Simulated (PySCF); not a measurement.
CH3F2Ga. Atoms are numbered in the order given.

```xyz
7

Ga    -0.0113    -0.0033     0.0000
F     -1.0039     0.0035    -1.4387
F     -1.0039     0.0035     1.4387
C      1.9229     0.0000     0.0000
H      2.3028    -0.5015     0.9002
H      2.2776     1.0416     0.0000
H      2.3028    -0.5015    -0.9002
```
Charge 0, spin multiplicity 1.

Geometry: PBE0-D3(BJ)/def2-SVP.

Computed with PBE0/def2-TZVPD (PySCF).

ESP charges are fitted to the potential on shells at 1.4 to 2.0 van der Waals radii. Atomic charges (e):

```tsv
atom	ESP fit	IAO	meta-Löwdin
Ga1	1.20	1.30	1.17
F2	-0.48	-0.54	-0.52
F3	-0.48	-0.54	-0.52
C4	-1.02	-0.76	-0.58
H5	0.26	0.18	0.15
H6	0.26	0.18	0.15
H7	0.26	0.18	0.15
```
